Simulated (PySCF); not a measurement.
Here is a job for PySCF.
```python
from pyscf import gto, scf, solvent

mol = gto.M(
    atom='''
B    -0.000000   -0.000000   -0.199076
H     0.000000    0.000000    0.995381
''',
    basis='aug-cc-pvdz',
    charge=1,
    spin=1,
    verbose=4,
)

mf = scf.UHF(mol)
mf = mf.PCM()
mf.with_solvent.method = 'IEF-PCM'
mf.with_solvent.eps = 8.93
mf.with_solvent.vdw_scale = 1.1
mf.kernel()
```

Task: Give the nuclear repulsion energy at the level HF/aug-cc-pVDZ, IEF-PCM(dichloromethane) run with PySCF.

Result: 2.2151 Eh

Task: Estimate the total energy that HF/aug-cc-pVDZ, IEF-PCM(dichloromethane) returns for this input.

Result: -24.9295 Eh

The nuclear repulsion depends only on the geometry. The total energy belongs to the state on which the SCF converged, which isn't shown to be the lowest.
